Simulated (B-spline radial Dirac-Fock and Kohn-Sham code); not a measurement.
## How the binding energies of Pa⁷¹⁺ add up

System: protactinium as Pa⁷¹⁺, [Ar] 3d2; nuclear rms radius 5.6995 fm (A = 231).

Input of the calculation (task.json; shells as n, l, electrons):

```json
{"items": [{
  "Z": 91,
  "q": 71,
  "cfg": [[1, 0, 2], [2, 0, 2], [2, 1, 6], [3, 0, 2], [3, 1, 6], [3, 2, 2]],
  "A": 231,
  "rrms": 5.6995,
  "do": ["binding"]
}]}
```

Command: `python xray_run.py task.json out`

The computed values come from an atomic code on a B-spline grid: relaxed Dirac-Fock hole states (ΔSCF) with Breit and QED corrections and a finite nucleus. Correlation energy is missing from these numbers. Energies are counted from the vacuum level.

All terms are in eV, carry their sign (relaxation lowers the binding energy) and add up to the binding energy; ⟨r⟩ is the mean radius of the orbital in the initial state.

```csv
subshell,−ε (Koopmans),relaxation,Breit,QED,binding energy,⟨r⟩ (bohr)
1s,119234.2,-44.04,-463.65,-246.68,118479.8,0.014
2s,26924.3,-11.33,-57.62,-41.28,26814.0,0.057
2p1/2,26175.8,-15.02,-92.54,-3.30,26065.0,0.046
2p3/2,22494.4,-11.35,-48.80,-5.60,22428.7,0.056
3s,10418.9,-1.53,-13.70,-10.90,10392.8,0.142
3p1/2,10108.7,-1.97,-22.25,-1.35,10083.1,0.133
3p3/2,9150.2,-1.44,-11.62,-1.85,9135.3,0.148
3d,8666.9,-1.96,-6.95,0.19,8658.2,0.131
```

For the deepest level, K (1s), the Breit terms make up -0.391 % of the binding energy, QED -0.208 % and orbital relaxation -0.037 %.

Spin-orbit splittings: 2p 3636.3 eV, 3p 947.8 eV.

Going to the tabulated ground configuration of the next ion removes an electron from M4,5 (3d), computed at 8658.2 eV. NIST lists 8780 ± 60 eV as the ionisation energy of this species (theoretical), +121.80 eV from the computed value. Where a p, d or f shell is open in either ion the computed value averages over both j values and all terms, while the table refers to the lowest levels; that difference holds spin-orbit splitting (largest in heavy or highly charged ions), term energies where several electrons share open shells, and correlation, and it can reach 10 % or more.
